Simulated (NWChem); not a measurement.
The numbers come from NWChem runs, not from measurements. System: C2H5NOSi, charge 0, spin multiplicity 1, at a geometry optimised with PBE/def2-SVP. The structure started from a generated list of species. Level: MP2/def2-TZVP, 9 core orbitals frozen.

Job file:

```
start mol
memory heap 200 mb stack 800 mb global 1000 mb
geometry units angstroms nocenter noautoz noautosym
  Si     1.558591     0.451439     0.012728
  C     -0.048261    -0.535111     0.361438
  N     -1.148792     0.272395     0.903747
  C     -1.713620     0.027664    -0.239853
  O     -0.815082    -0.763868    -0.901816
  H      1.181402     1.679187    -0.760760
  H      2.188315     0.818217     1.325287
  H      2.507796    -0.402772    -0.778875
  H      0.107943    -1.502847     0.885997
  H     -2.672239     0.336939    -0.691054
end
basis spherical
  * library def2-tzvp
end
scf
  rhf
  nopen 0
  maxiter 100
  thresh 1e-7
  semidirect memsize 60000000 filesize 0
end
mp2
  freeze core 9
end
task mp2 energy
```

Output (cleaned and shortened):

```
             Northwest Computational Chemistry Package (NWChem) 7.3.0
             --------------------------------------------------------

                                NWChem Input Module
                                -------------------

 Scaling coordinates for geometry "geometry" by  1.889725989
 (inverse scale =  0.529177249)

                             Geometry "geometry" -> ""
                             -------------------------

 Output coordinates in angstroms (scale by  1.889725989 to convert to a.u.)

  No.       Tag          Charge          X              Y              Z
 ---- ---------------- ---------- -------------- -------------- --------------
    1 Si                  14.0000     1.55859100     0.45143900     0.01272800
    2 C                    6.0000    -0.04826100    -0.53511100     0.36143800
    3 N                    7.0000    -1.14879200     0.27239500     0.90374700
    4 C                    6.0000    -1.71362000     0.02766400    -0.23985300
    5 O                    8.0000    -0.81508200    -0.76386800    -0.90181600
    6 H                    1.0000     1.18140200     1.67918700    -0.76076000
    7 H                    1.0000     2.18831500     0.81821700     1.32528700
    8 H                    1.0000     2.50779600    -0.40277200    -0.77887500
    9 H                    1.0000     0.10794300    -1.50284700     0.88599700
   10 H                    1.0000    -2.67223900     0.33693900    -0.69105400

 Effective nuclear repulsion energy (a.u.)     216.8666802907

            Nuclear Dipole moment (a.u.)
            ----------------------------
        X                 Y               Z
 ---------------- ---------------- ----------------
     0.0000094486     0.0000170075    -0.0000037795


 Summary of "ao basis" -> "" (spherical)
 ------------------------------------------------------------------------------
       Tag                 Description            Shells   Functions and Types
 ---------------- ------------------------------  ------  ---------------------
 *                         def2-tzvp                  on all atoms

 Summary of "ao basis" -> "ao basis" (spherical)
 ------------------------------------------------------------------------------
       Tag                 Description            Shells   Functions and Types
 ---------------- ------------------------------  ------  ---------------------
 Si                        def2-tzvp                13       37   5s5p2d1f
 C                         def2-tzvp                11       31   5s3p2d1f
 N                         def2-tzvp                11       31   5s3p2d1f
 O                         def2-tzvp                11       31   5s3p2d1f
 H                         def2-tzvp                 4        6   3s1p

                                 NWChem SCF Module
                                 -----------------

  ao basis        = "ao basis"
  functions       =   191
  atoms           =    10
  closed shells   =    23
  open shells     =     0
  charge          =   0.00
  wavefunction    = RHF
  use symmetry    = F
  symmetry adapt  = F

 Summary of "ao basis" -> "ao basis" (spherical)
 ------------------------------------------------------------------------------
       Tag                 Description            Shells   Functions and Types
 ---------------- ------------------------------  ------  ---------------------
 Si                        def2-tzvp                13       37   5s5p2d1f
 C                         def2-tzvp                11       31   5s3p2d1f
 N                         def2-tzvp                11       31   5s3p2d1f
 O                         def2-tzvp                11       31   5s3p2d1f
 H                         def2-tzvp                 4        6   3s1p

 Forming initial guess at       0.1s

      Superposition of Atomic Density Guess
      -------------------------------------

 Sum of atomic energies:        -495.77297197

      Non-variational initial energy
      ------------------------------

 Total energy =    -498.207386
 1-e energy   =   -1112.096007
 2-e energy   =     397.021941
 HOMO         =      -0.306826
 LUMO         =       0.020303

 Starting SCF solution at       5.3s

 ----------------------------------------------
         Quadratically convergent ROHF

 Convergence threshold     :          1.000E-07
 Maximum no. of iterations :          100
 Final Fock-matrix accuracy:          1.000E-09
 ----------------------------------------------

              iter       energy          gnorm     gmax       time
             ----- ------------------- --------- --------- --------
                 1     -496.8004559072  1.20D+00  1.51D-01     11.9
                 2     -496.8898902039  4.16D-01  5.19D-02     26.0
                 3     -496.9057385603  3.36D-02  5.87D-03     41.9
                 4     -496.9059013753  1.08D-03  2.14D-04     72.7
                 5     -496.9059015900  3.65D-07  4.84D-08    123.3
                 6     -496.9059015900  9.02D-09  2.19D-09    151.4

       Final RHF  results
       ------------------

         Total SCF energy =   -496.905901589977
      One-electron energy =  -1114.660189062295
      Two-electron energy =    400.887607181572
 Nuclear repulsion energy =    216.866680290746

        Time for solution =    146.1s

             Final eigenvalues
             -----------------

              1
    1  -68.7868
    2  -20.6055
    3  -15.5701
    4  -11.3549
    5  -11.3259
    6   -6.1363
    7   -4.2424
    8   -4.2424
    9   -4.2423
   10   -1.4645
   11   -1.1934
   12   -0.9446
   13   -0.7729
   14   -0.7245
   15   -0.6986
   16   -0.6607
   17   -0.6401
   18   -0.5318
   19   -0.4917
   20   -0.4880
   21   -0.4647
   22   -0.4566
   23   -0.4037
   24    0.1173
   25    0.1347
   26    0.1469
   27    0.1572
   28    0.1704
   29    0.1752
   30    0.1928
   31    0.2009
   32    0.2491
   33    0.2567

                       ROHF Final Molecular Orbital Analysis
                       -------------------------------------

 Vector   21  Occ=2.000000D+00  E=-4.646770D-01
              MO Center= -3.5D-01, -1.3D-01,  2.3D-01, r^2= 3.1D+00
   Bfn.  Coefficient  Atom+Function         Bfn.  Coefficient  Atom+Function
  ----- ------------  ---------------      ----- ------------  ---------------
   137      0.228820   5 O  py               76      0.212750   3 N  pz
   140      0.213295   5 O  py               79      0.191505   3 N  pz
    44     -0.161462   2 C  py              143      0.152845   5 O  py
    47     -0.150484   2 C  py

 Vector   22  Occ=2.000000D+00  E=-4.566111D-01
              MO Center= -5.7D-01, -4.2D-02,  2.6D-01, r^2= 2.7D+00
   Bfn.  Coefficient  Atom+Function         Bfn.  Coefficient  Atom+Function
  ----- ------------  ---------------      ----- ------------  ---------------
    75      0.208588   3 N  py               78      0.195649   3 N  py
   138      0.195646   5 O  pz               43      0.186066   2 C  px
    46      0.183137   2 C  px              141      0.182522   5 O  pz

 Vector   23  Occ=2.000000D+00  E=-4.036797D-01
              MO Center= -9.0D-01, -1.2D-02,  3.0D-01, r^2= 2.3D+00
   Bfn.  Coefficient  Atom+Function         Bfn.  Coefficient  Atom+Function
  ----- ------------  ---------------      ----- ------------  ---------------
    75      0.224344   3 N  py               78      0.215523   3 N  py
   106      0.171136   4 C  py              109      0.171080   4 C  py
    81      0.155978   3 N  py

 Vector   24  Occ=0.000000D+00  E= 1.173192D-01
              MO Center=  1.9D+00,  5.7D-01, -2.6D-02, r^2= 6.6D+00
   Bfn.  Coefficient  Atom+Function         Bfn.  Coefficient  Atom+Function
  ----- ------------  ---------------      ----- ------------  ---------------
    42      3.652058   2 C  s                 5     -1.759333   1 Si s
    18      1.619202   1 Si px               19      1.471141   1 Si py
    49      0.789673   2 C  px              182     -0.615262   9 H  s
   164     -0.555783   6 H  s                50      0.483981   2 C  py
    20     -0.474028   1 Si pz               15      0.355943   1 Si px

 Vector   25  Occ=0.000000D+00  E= 1.347239D-01
              MO Center= -9.3D-01, -2.9D-01,  2.0D-01, r^2= 5.3D+00
   Bfn.  Coefficient  Atom+Function         Bfn.  Coefficient  Atom+Function
  ----- ------------  ---------------      ----- ------------  ---------------
   182      1.544022   9 H  s                42     -1.173575   2 C  s
   176      0.685099   8 H  s                50      0.678174   2 C  py
   112     -0.587013   4 C  py               51     -0.515434   2 C  pz
    20      0.511798   1 Si pz              113      0.424651   4 C  pz
     5     -0.402529   1 Si s                73     -0.388960   3 N  s

 Vector   26  Occ=0.000000D+00  E= 1.469066D-01
              MO Center=  1.8D+00, -1.5D-01,  1.7D-01, r^2= 6.0D+00
   Bfn.  Coefficient  Atom+Function         Bfn.  Coefficient  Atom+Function
  ----- ------------  ---------------      ----- ------------  ---------------
    18      1.822126   1 Si px              164      1.653320   6 H  s
    50      1.372132   2 C  py                5     -1.356738   1 Si s
    20      1.139755   1 Si pz              182      1.134392   9 H  s
    19     -0.902319   1 Si py              170     -0.862202   7 H  s
    73     -0.587268   3 N  s                42      0.570730   2 C  s

 center of mass
 --------------
 x =  -0.07215886 y =  -0.02013491 z =   0.00057161

 moments of inertia (a.u.)
 ------------------
         201.853300528829         -95.283693165579         -16.083271494601
         -95.283693165579         653.261635787280         -38.464188448361
         -16.083271494601         -38.464188448361         634.101035026050

  Mulliken analysis of the total density
  --------------------------------------

    Atom       Charge   Shell Charges
 -----------   ------   -------------------------------------------------------
    1 Si  14    13.66   2.00  0.58  1.39  0.81  0.43  4.12  1.73  0.53  1.41  0.32  0.13  0.18  0.03
    2 C    6     5.88   0.85  1.12  0.48  0.72 -0.04  1.14  1.27  0.16  0.03  0.13  0.01
    3 N    7     7.46   0.82  1.16  0.55  0.90  0.31  1.41  1.64  0.60  0.01  0.06  0.00
    4 C    6     5.71   0.86  1.12  0.52  0.53  0.09  1.15  1.04  0.21  0.05  0.12  0.02
    5 O    8     8.43   0.79  1.18  0.57  0.97  0.32  1.82  2.04  0.69  0.00  0.04  0.00
    6 H    1     1.04   0.24  0.56  0.23  0.01
    7 H    1     1.04   0.24  0.56  0.23  0.01
    8 H    1     1.04   0.24  0.56  0.24  0.01
    9 H    1     0.88   0.26  0.50  0.10  0.02
   10 H    1     0.85   0.26  0.48  0.09  0.02

       Multipole analysis of the density wrt the origin
       ------------------------------------------------

     L   x y z        total         open         nuclear
     -   - - -        -----         ----         -------
     0   0 0 0     -0.000000      0.000000     46.000000

     1   1 0 0      0.053458      0.000000      0.000009
     1   0 1 0     -0.133348      0.000000      0.000017
     1   0 0 1     -0.268238      0.000000     -0.000004

     2   2 0 0    -25.096165      0.000000    306.471368
     2   1 1 0     -0.321150      0.000000     50.755970
     2   1 0 1      2.733094      0.000000     11.579181
     2   0 2 0    -28.734262      0.000000     56.375010
     2   0 1 1     -2.638258      0.000000     16.679073
     2   0 0 2    -31.275181      0.000000     62.704642

                   NWChem MP2 Semi-direct Energy/Gradient Module
                   ---------------------------------------------

  Basis functions       =    191
  Molecular orbitals    =    191
  Frozen core           =      9
  Frozen virtuals       =      0
  Active alpha occupied =     14
  Active beta occupied  =     14
  Active alpha virtual  =    168
  Active beta virtual   =    168
  Use MO symmetry       = F
  Use skeleton AO sym   = F

  AO/Fock/Back tols     =   1.0D-09  1.0D-09  1.0D-09

 GA uses MA = F    GA memory limited = T

 Available:
  local mem=  1.15D+08
 global mem=  1.31D+08
 local disk=  0.00D+00
  mp2_memr nvloc                   168
  nvloc new                   168
   1 passes of  14:        5242880                     191974                 141565725.
   1 passes of  14: M    114678693           G      130999038           F     109435813.
  mp2_memr nvloc                   168
  nvloc new                   168
   2 passes of   7:        5242880                     133197                  70814037.
   2 passes of   7: M    114678693           G      130999038           F     109435813.

 Semi-direct pass number   1 of   2  for RHF alpha+beta  at      151.6s
  vrange nnbf                 17695
  mp2_eaftype                   270  avail_ma_in_mb                   999
 EAF : mp2_eaftype filesize         270   35407019.
  mp2_eaf for mointskh                    270
Node 0 wrote    166.5 Mb in      0.1 s     Agg I/O rate:  1868.9 Mb/s
 Done moints_semi at      181.4s
  mp2_eaftype                   270  avail_ma_in_mb                   729
 EAF : mp2_eaftype filesize         270   35407019.
  mp2_eaf for kh                   270
 Done maket at      182.4s
 Semi-direct pass number   2 of   2  for RHF alpha+beta  at      182.4s
  vrange nnbf                 17695
  mp2_eaftype                   270  avail_ma_in_mb                   729
 EAF : mp2_eaftype filesize         270   35407019.
  mp2_eaf for mointskh                    270
Node 0 wrote    166.5 Mb in      0.1 s     Agg I/O rate:  1985.6 Mb/s
 Done moints_semi at      210.6s
  mp2_eaftype                   270  avail_ma_in_mb                   729
 EAF : mp2_eaftype filesize         270   35407019.
  mp2_eaf for kh                   270
 Done maket at      211.6s
 Done multipass loop at      211.6s

          -------------------------------------------
          SCF energy                -496.905901589977
          Correlation energy          -0.864880444779
          Singlet pairs               -0.551350173234
          Triplet pairs               -0.313530271545
          Total MP2 energy          -497.770782034757
          -------------------------------------------

          ---------------------------------------------------
                    Spin Component Scaled (SCS) MP2
          Same spin pairs                     -0.209020181030
          Same spin scaling factor             0.333333333333
          Opposite spin pairs                 -0.655860263749
          Opposite spin scaling fact.          1.200000000000
          SCS-MP2 correlation energy          -0.856705710176
          Total SCS-MP2 energy              -497.762607300153
          ---------------------------------------------------

 -----------------------
 Performance information
 -----------------------

 Timer overhead =  2.26D-07 seconds/call

               Nr. of calls         CPU time (s)                 Wall time (s)                GFlops
             ---------------    -------------------     ------------------------------   -------------------
Name         Min   Avg   Max    Min     Avg     Max     Min     Avg     Max   Mx/calls   Min     Max     Sum
mp2: moin     2     2     2    58.     58.     58.      58.     58.     58.     29.      0.0     0.0     0.0
mp2: make     2     2     2    1.9     1.9     1.9      1.9     1.9     1.9    0.97      0.0     0.0     0.0
mp2: tota     1     1     1    60.     60.     60.      60.     60.     60.     60.      0.0     0.0     0.0

 The average no. of pstat calls per process was 5.00D+00
 with a timing overhead of 1.13D-06s

 Task  times  cpu:      211.6s     wall:      211.6s

 Total times  cpu:      211.6s     wall:      211.6s
```
